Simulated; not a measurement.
Values are calculated unless marked as measured or tabulated.
Task: Rn78+, configuration [He] 2s2 2p4. Level of theory: scalar-relativistic Kohn-Sham, BLYP, spin-polarised, spherical densities, finite nucleus; open shells are filled with parallel spins first (spin-orbit coupling, left out, can overturn this in heavy ions); Fermi nuclear charge, rms radius 5.6915 fm (a radial shooting solver on a logarithmic mesh with Libxc functionals). Some entries of the table are withheld. Estimate them.

orbital,occ.,eigenvalue (Ry),<r^2> (bohr^2),<r> (bohr)
1s up,1,-7882.299,0.0003142,0.01502
1s down,1,-7879.430,0.0003140,0.01501
2s up,1,-1900.691,0.004533,0.06186
2s down,1,-1895.921,0.004541,0.06192
2p up,3,-1707.465,(1),0.05628
2p down,1,-1702.008,(2),0.05636

Result: 
(1) 2p up <r^2> (bohr^2): 0.003859
(2) 2p down <r^2> (bohr^2): 0.003870

Cost: the run behind this took 0.07 s of wall time on one thread (processor not recorded).
